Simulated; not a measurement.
The numbers below are computed, except where a source is named.
Rh III, 43 electrons, occupied as [Ar] 3d10 4s1 4p6 4d7 4f1 (not the ground configuration). Level of theory: scalar-relativistic Kohn-Sham, PBE, spin-polarised, spherical densities, point nucleus; open shells are filled with parallel spins first (spin-orbit coupling, left out, can overturn this in heavy ions) (a radial shooting solver on a logarithmic mesh with Libxc functionals).

X-ray form factor f0, the Fourier transform of the density (f0(0) = 43):

sin(theta)/lambda (1/angstrom),f0 (electrons)
0.05,42.078
0.1,40.208
0.15,38.063
0.2,35.648
0.25,33.106
0.3,30.641
0.4,26.393
0.5,23.191
0.6,20.813
0.8,17.330
1,14.435
1.25,11.282
1.5,8.882
2,6.265

Timing: the calculation behind this took 0.25 s of wall time on one thread of Arm Neoverse V2. The host was shared, so the time is rough.
